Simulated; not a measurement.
All-electron atom: Ra2+ in [Rn] (the NIST ground configuration).

Calculated with a radial shooting solver on a logarithmic mesh with Libxc functionals: non-relativistic Kohn-Sham, PBEsol, spin-unpolarised, spherical densities, point nucleus; relativity is left out, which matters for an element this heavy.

Energy parts (hartree):
part                       energy
total                 -23092.7069
kinetic                23087.3710
electron-nucleus      -54789.0674
Hartree                 9008.9653
exchange-correlation    -399.9758

Orbitals (lengths in bohr, moments of r in powers of bohr; r(90%) holds 90 % of the orbital's charge):
orbital,occ.,eigenvalue (hartree),r(90%),<1/r>
1s,2,-3364.339,0.0305,87.43
2s,2,-577.6697,0.110,20.69
2p,6,-557.9768,0.0980,20.73
3s,2,-143.0845,0.262,8.106
3p,6,-133.5471,0.254,8.069
3d,10,-115.7194,0.229,8.015
4s,2,-34.97258,0.553,3.631
4p,6,-30.65526,0.560,3.552
4d,10,-22.62996,0.573,3.393
4f,14,-11.59266,0.592,3.131
5s,2,-7.56152,1.16,1.641
5p,6,-5.96695,1.23,1.547
5d,10,-3.23639,1.44,1.332
5f,0,-0.44643,2.95,0.7556
6s,2,-1.46082,2.66,0.6860
6p,6,-1.04108,3.03,0.6024
7s,0,-0.41002,6.05,0.2934

The highest occupied level is 6p at -28.329 eV. For comparison, the ionisation energy in NIST's Atomic Spectra Database is 31 eV (theoretical). In exact Kohn-Sham theory the highest level is minus the ionisation energy, but local and semilocal functionals leave it too shallow, through self-interaction and a potential that decays too fast; potentials with the right tail come closer. Virial ratio -V/T = 2.00023.

Timing: the calculation behind this took 0.11 s of wall time on one thread (processor not recorded).
